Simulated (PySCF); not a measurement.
Record of a relaxation.

Species: C₆H₄BrNO₂.
Numbering: `[O:1]=[N+:2]([O-:3])[c:4]1[cH:5][cH:6][cH:7][c:8]([Br:9])[cH:10]1` (hydrogens: H11 on C5; H12 on C6; H13 on C7; H14 on C10)
Bond orders are those of one Lewis drawing.

Method: PBE0-D3(BJ)/def2-SVP geometry optimisation, gas phase (PySCF); density fitting, grid level 1; the optimiser is geomeTRIC in internal coordinates, started from a GFN2-xTB structure with every atom displaced at random (about 0.01 Å). 12 of its 13 geometries are shown. The frame can shift and turn from step to step; on so coarse a grid that alone can change the energy by a few meV, and forces under 0.02 eV/Å are noise.

Step 0: E = -81876.4248 eV, largest atomic force 2.969 eV/Å
```
atom  x, y, z in Å  |  force x, y, z in eV/Å
O1      2.994    0.861   -0.135    0.149   0.746  -0.102
N2      2.330   -0.137   -0.003    1.210   0.117  -0.032
O3      2.787   -1.240    0.131    0.365  -1.076   0.135
C4      0.925   -0.016   -0.010   -2.966  -0.123   0.046
C5      0.303    1.225   -0.174    0.652  -0.143   0.159
C6     -1.078    1.335   -0.167    0.466  -0.717   0.063
C7     -1.848    0.196   -0.013   -1.556   0.447  -0.139
C8     -1.235   -1.036    0.137   -1.114  -0.764   0.250
Br9    -2.329   -2.587    0.368    0.298   0.376  -0.082
C10     0.124   -1.169    0.157    1.274   0.876  -0.258
H11     0.927    2.097   -0.271    0.344   0.427  -0.117
H12    -1.539    2.294   -0.279   -0.363   0.716  -0.095
H13    -2.962    0.282   -0.022    0.850  -0.176   0.053
H14     0.594   -2.121    0.273    0.391  -0.705   0.120
```

Step 1: E = -81876.5159 eV, largest atomic force 0.911 eV/Å
```
atom  x, y, z in Å  |  force x, y, z in eV/Å
O1      3.030    1.064    0.238    0.079  -0.102   0.055
N2      2.392    0.040    0.320   -0.457  -0.101   0.060
O3      2.844   -1.074    0.455    0.054   0.147  -0.005
C4      0.909    0.162    0.231    0.825   0.119  -0.368
C5      0.368    1.436    0.164   -0.172   0.137   0.067
C6     -1.008    1.541   -0.013   -0.137   0.291   0.039
C7     -1.801    0.406   -0.156    0.069  -0.070  -0.151
C8     -1.206   -0.859   -0.131    0.323   0.337  -0.367
Br9    -2.229   -2.351   -0.591   -0.207  -0.350   0.131
C10     0.172   -0.993    0.051   -0.390  -0.302   0.394
H11     1.022    2.309    0.218   -0.048  -0.092   0.073
H12    -1.473    2.531   -0.080    0.052  -0.115   0.036
H13    -2.867    0.495   -0.375   -0.004   0.011   0.125
H14     0.660   -1.969    0.081    0.013   0.090  -0.088
```

Step 2: E = -81876.5511 eV, largest atomic force 0.515 eV/Å
```
atom  x, y, z in Å  |  force x, y, z in eV/Å
O1      3.085    1.009    0.315   -0.291   0.417  -0.080
N2      2.394    0.018    0.323    0.207   0.118   0.202
O3      2.826   -1.102    0.467   -0.332  -0.258  -0.077
C4      0.929    0.185    0.163    0.057  -0.242  -0.187
C5      0.353    1.451    0.137    0.329   0.234   0.078
C6     -1.024    1.566   -0.034    0.169  -0.308  -0.012
C7     -1.793    0.416   -0.205   -0.321  -0.106  -0.069
C8     -1.197   -0.849   -0.199    0.236   0.133   0.098
Br9    -2.228   -2.409   -0.443    0.004   0.165   0.013
C10     0.178   -0.971   -0.004   -0.131  -0.172   0.055
H11     0.994    2.324    0.248    0.048   0.042   0.026
H12    -1.501    2.549   -0.043    0.029  -0.033  -0.004
H13    -2.872    0.495   -0.349   -0.029   0.005  -0.002
H14     0.670   -1.943    0.033    0.025   0.006  -0.040
```

Step 3: E = -81876.5316 eV, largest atomic force 0.958 eV/Å
```
atom  x, y, z in Å  |  force x, y, z in eV/Å
O1      3.000    1.084    0.368    0.635  -0.428   0.130
N2      2.388    0.042    0.333   -0.942   0.003  -0.176
O3      2.807   -1.085    0.457    0.661   0.283   0.052
C4      0.939    0.166    0.111   -0.160   0.046   0.093
C5      0.387    1.443    0.125   -0.280  -0.344  -0.088
C6     -0.991    1.542   -0.049   -0.079   0.118  -0.049
C7     -1.788    0.413   -0.239    0.188   0.000   0.118
C8     -1.189   -0.849   -0.239   -0.181  -0.175   0.328
Br9    -2.284   -2.391   -0.331    0.150   0.154  -0.127
C10     0.182   -0.994   -0.046    0.056   0.239  -0.159
H11     1.029    2.307    0.285   -0.018   0.017  -0.030
H12    -1.464    2.523   -0.019   -0.060   0.108  -0.025
H13    -2.872    0.502   -0.332    0.027   0.013  -0.077
H14     0.670   -1.966   -0.013    0.004  -0.033   0.009
```

Step 4: E = -81876.5717 eV, largest atomic force 0.303 eV/Å
```
atom  x, y, z in Å  |  force x, y, z in eV/Å
O1      3.033    1.065    0.355   -0.152   0.203   0.032
N2      2.386    0.044    0.331    0.271  -0.107  -0.083
O3      2.855   -1.065    0.443   -0.224  -0.197  -0.008
C4      0.928    0.161    0.137    0.221   0.085   0.084
C5      0.375    1.436    0.134   -0.146  -0.114  -0.051
C6     -1.001    1.543   -0.043   -0.091   0.150  -0.004
C7     -1.797    0.412   -0.214    0.204   0.045   0.057
C8     -1.196   -0.848   -0.201   -0.136  -0.111   0.051
Br9    -2.284   -2.372   -0.393    0.026  -0.076  -0.036
C10     0.176   -0.998   -0.021    0.012   0.117  -0.010
H11     1.021    2.303    0.269   -0.007  -0.017  -0.009
H12    -1.470    2.529   -0.043   -0.009   0.030  -0.007
H13    -2.877    0.501   -0.343    0.028  -0.003  -0.017
H14     0.664   -1.971    0.002    0.003  -0.005   0.002
```

Step 5: E = -81876.5559 eV, largest atomic force 0.580 eV/Å
```
atom  x, y, z in Å  |  force x, y, z in eV/Å
O1      3.057    1.027    0.355    0.058  -0.141  -0.002
N2      2.392    0.017    0.320   -0.315   0.200   0.112
O3      2.804   -1.116    0.417    0.192   0.185  -0.045
C4      0.933    0.181    0.160   -0.141  -0.180  -0.118
C5      0.353    1.444    0.138    0.388   0.429   0.041
C6     -1.022    1.570   -0.036    0.208  -0.388   0.040
C7     -1.788    0.415   -0.186   -0.412  -0.021  -0.100
C8     -1.193   -0.849   -0.167    0.232   0.185  -0.118
Br9    -2.220   -2.396   -0.447   -0.108  -0.004   0.048
C10     0.182   -0.974    0.003   -0.118  -0.221   0.088
H11     0.998    2.316    0.245    0.036   0.025   0.025
H12    -1.495    2.555   -0.063    0.051  -0.085   0.015
H13    -2.864    0.493   -0.347   -0.054  -0.010   0.030
H14     0.678   -1.945    0.019   -0.016   0.024  -0.016
```

Step 7: E = -81876.5781 eV, largest atomic force 0.173 eV/Å
```
atom  x, y, z in Å  |  force x, y, z in eV/Å
O1      3.023    1.067    0.392    0.018   0.004   0.085
N2      2.386    0.040    0.333    0.037  -0.005  -0.169
O3      2.848   -1.075    0.399   -0.024  -0.025   0.037
C4      0.932    0.162    0.142    0.009   0.036   0.048
C5      0.369    1.433    0.132    0.009   0.067  -0.002
C6     -1.007    1.552   -0.042    0.037  -0.107  -0.009
C7     -1.791    0.412   -0.207    0.050   0.076   0.020
C8     -1.190   -0.849   -0.193   -0.126  -0.075   0.009
Br9    -2.280   -2.368   -0.403    0.034  -0.078  -0.016
C10     0.183   -0.999   -0.016   -0.061   0.119   0.007
H11     1.016    2.300    0.261    0.013   0.000   0.003
H12    -1.475    2.538   -0.050    0.006   0.009  -0.002
H13    -2.871    0.496   -0.342    0.008  -0.019  -0.008
H14     0.672   -1.972    0.006   -0.009  -0.001  -0.004
```

Step 8: E = -81876.5816 eV, largest atomic force 0.092 eV/Å
```
atom  x, y, z in Å  |  force x, y, z in eV/Å
O1      3.034    1.054    0.400   -0.016   0.001   0.054
N2      2.386    0.034    0.331    0.017   0.008  -0.090
O3      2.835   -1.087    0.394    0.008  -0.001   0.013
C4      0.932    0.171    0.142   -0.022  -0.010   0.023
C5      0.370    1.442    0.133    0.009  -0.011  -0.010
C6     -1.006    1.550   -0.043   -0.012   0.020  -0.006
C7     -1.795    0.412   -0.207    0.036   0.004   0.014
C8     -1.195   -0.849   -0.193   -0.025  -0.018   0.022
Br9    -2.260   -2.387   -0.402    0.004  -0.003  -0.015
C10     0.178   -0.987   -0.016    0.000   0.000   0.006
H11     1.015    2.311    0.261    0.000   0.004   0.002
H12    -1.477    2.535   -0.051   -0.001   0.008  -0.002
H13    -2.874    0.498   -0.342    0.004   0.000  -0.007
H14     0.670   -1.958    0.005   -0.002  -0.002  -0.003
```

Step 9: E = -81876.5814 eV, largest atomic force 0.160 eV/Å
```
atom  x, y, z in Å  |  force x, y, z in eV/Å
O1      3.023    1.059    0.429    0.006  -0.004  -0.036
N2      2.385    0.037    0.325    0.005  -0.018   0.159
O3      2.841   -1.082    0.382   -0.007  -0.008  -0.076
C4      0.930    0.167    0.140    0.026   0.025  -0.026
C5      0.372    1.440    0.132   -0.021   0.012  -0.027
C6     -1.004    1.553   -0.043    0.023  -0.042   0.005
C7     -1.791    0.413   -0.204   -0.077  -0.003  -0.011
C8     -1.198   -0.851   -0.190    0.032   0.015   0.007
Br9    -2.261   -2.390   -0.407   -0.007   0.027  -0.003
C10     0.176   -0.991   -0.017    0.028   0.010   0.011
H11     1.019    2.307    0.257    0.000  -0.006   0.003
H12    -1.474    2.539   -0.054   -0.002  -0.009   0.001
H13    -2.870    0.501   -0.340   -0.009   0.000  -0.003
H14     0.667   -1.963    0.001    0.006   0.001  -0.003
```

Step 10: E = -81876.5825 eV, largest atomic force 0.071 eV/Å
```
atom  x, y, z in Å  |  force x, y, z in eV/Å
O1      3.027    1.054    0.438   -0.002  -0.005  -0.007
N2      2.386    0.034    0.329   -0.002   0.002   0.071
O3      2.839   -1.087    0.372    0.001   0.005  -0.040
C4      0.932    0.169    0.142   -0.009  -0.004  -0.013
C5      0.371    1.441    0.133    0.006   0.000  -0.019
C6     -1.005    1.551   -0.043   -0.003   0.008   0.003
C7     -1.794    0.413   -0.205    0.011   0.001   0.000
C8     -1.196   -0.849   -0.190   -0.004  -0.001  -0.004
Br9    -2.261   -2.386   -0.409    0.003  -0.003  -0.002
C10     0.178   -0.988   -0.016   -0.005  -0.004   0.010
H11     1.016    2.310    0.259   -0.001   0.000   0.004
H12    -1.475    2.537   -0.056    0.001   0.000   0.001
H13    -2.873    0.499   -0.343    0.002   0.001   0.000
H14     0.669   -1.960    0.002    0.000   0.000  -0.004
```

Step 11: E = -81876.5827 eV, largest atomic force 0.064 eV/Å
```
atom  x, y, z in Å  |  force x, y, z in eV/Å
O1      3.025    1.052    0.456   -0.006  -0.005   0.036
N2      2.384    0.033    0.336    0.014  -0.002  -0.062
O3      2.840   -1.088    0.354   -0.001   0.001   0.013
C4      0.931    0.169    0.145   -0.005   0.003   0.017
C5      0.372    1.441    0.134   -0.003  -0.007  -0.011
C6     -1.004    1.552   -0.045    0.004  -0.001   0.000
C7     -1.793    0.414   -0.208   -0.021  -0.007  -0.005
C8     -1.197   -0.849   -0.192    0.016   0.010  -0.003
Br9    -2.260   -2.387   -0.413   -0.003   0.013  -0.002
C10     0.176   -0.988   -0.016    0.008  -0.005   0.016
H11     1.018    2.309    0.263   -0.001  -0.002   0.004
H12    -1.473    2.538   -0.058   -0.001  -0.001   0.000
H13    -2.871    0.502   -0.347   -0.003   0.002  -0.001
H14     0.667   -1.960    0.002    0.002   0.001  -0.003
```

Step 12: E = -81876.5829 eV, largest atomic force 0.021 eV/Å
```
atom  x, y, z in Å  |  force x, y, z in eV/Å
O1      3.024    1.050    0.469   -0.005  -0.003   0.018
N2      2.385    0.031    0.337    0.007   0.002  -0.020
O3      2.840   -1.089    0.349    0.001   0.000   0.000
C4      0.931    0.169    0.145   -0.006  -0.001   0.007
C5      0.372    1.441    0.134    0.004  -0.003  -0.009
C6     -1.004    1.552   -0.045   -0.002   0.005   0.000
C7     -1.793    0.415   -0.209    0.004  -0.001  -0.001
C8     -1.197   -0.848   -0.194   -0.001   0.001  -0.003
Br9    -2.262   -2.384   -0.415   -0.001  -0.001  -0.003
C10     0.177   -0.988   -0.017   -0.002  -0.002   0.010
H11     1.018    2.309    0.264    0.000   0.000   0.004
H12    -1.472    2.538   -0.059    0.000   0.001   0.001
H13    -2.872    0.503   -0.349    0.001   0.001  -0.001
H14     0.668   -1.960    0.001    0.000   0.000  -0.003
```

**Question.** Summarise the path.

**Answer.** The energy falls by 15.25 kJ/mol from step 0 to step 12; nine tenths of that is first reached at step 4. It rises by more than 0.2 meV at steps 3, 5, 7 and 9. The largest force goes from 2.969 to 0.021 eV/Å. Among the bonds N2–C4 changes most, from 1.410 to 1.472 Å; the atoms move by 0.025 Å rms after alignment.

**Question.** Follow the three bonds and two angles with the largest change from start to end.

**Answer.** 
```tsv
step	E above end (kJ/mol)	largest force (eV/Å)	N2–C4 (Å)	C8–Br9 (Å)	C7–H13 (Å)	C5–C4–C10 (°)	C4–C5–C6 (°)
0	15.25	2.969	1.410	1.912	1.118	119.1	120.9
1	6.46	0.911	1.490	1.866	1.092	123.6	117.5
2	3.06	0.515	1.483	1.886	1.091	122.1	119.2
3	4.95	0.958	1.471	1.894	1.091	123.3	117.2
4	1.07	0.303	1.475	1.882	1.091	123.3	117.7
5	2.60	0.580	1.477	1.878	1.091	122.0	119.8
6	0.42	0.142	1.475	1.882	1.091	122.8	118.0
7	0.46	0.173	1.472	1.882	1.091	123.0	118.6
8	0.12	0.092	1.472	1.882	1.091	122.8	118.2
9	0.14	0.160	1.472	1.882	1.091	123.0	118.2
10	0.04	0.071	1.472	1.882	1.091	122.8	118.2
11	0.02	0.064	1.472	1.882	1.091	122.8	118.1
12	0.00	0.021	1.472	1.882	1.091	122.8	118.2
```

What follows is the cost of the whole optimisation. On Arm Neoverse V1, one thread, no GPU, shared host, this took 4.1 min and 0.82 GiB of memory at its peak.
